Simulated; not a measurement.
Reaction (cleavage of the Sn–Si bond): `C=C[SiH2][SnH3]` + `CC(=O)O` → `CC(=O)[O][SnH3]` + `C=C[SiH3]`

Computed with an electronic-structure code on PBE0-D4/def2-TZVP structures; ΔE is electronic, products minus reactants. CCSD(T)/CBS is the MP2 limit (def2-TZVPP, def2-QZVPP) plus CCSD(T) − MP2 in def2-TZVPP, frozen cores. DFT in def2-TZVPP. Elements past krypton have def2 core potentials. For Sn outer-core shells are correlated without core-valence functions, which leaves a few kJ/mol of doubt a bond. Each species was taken in one conformer, which may not be the lowest. Close contacts that the SMILES don't draw, and that count in the energies: Sn···O 2.65 Å in `CC(=O)[O][SnH3]`.

CCSD(T)/CBS gives -4.8 kcal/mol.

Question: Another level gave -3.7 kcal/mol. Which?
A. SCS-MP2/def2-TZVPP
B. PBE0-D4/def2-TZVPP
C. r2SCAN/def2-TZVPP
D. ωB97X-V/def2-TZVPP

Answer: C. r2SCAN -3.7, SCS-MP2/def2-TZVPP -5.8, PBE0-D4 -0.7, ωB97X-V -4.8 kcal/mol.

Largest T1 diagnostic among the species: 0.016.

In def2-TZVPP, CCSD(T) changes the Hartree–Fock value by +1.5 kcal/mol (the triples alone add −0.4 kcal/mol) and MP2 changes it by +1.7 kcal/mol.

CCSD(T)/CBS has its own doubt, a few kJ/mol and more with outer-core shells, so smaller differences from it don't rank the levels.

Wall times of runs on species here (8 to 12 atoms): PBE0-D4/def2-TZVPP single point (4 runs), 1.1 to 2.6 s each; PBE0-D4/def2-TZVP vibrational analysis (3 runs), 43 s to 2.5 min each. They ran on 2 to 4 threads of Arm Neoverse V2 or Intel Xeon 6975P-C (where recorded). Some hosts were shared, and the program was a development build.
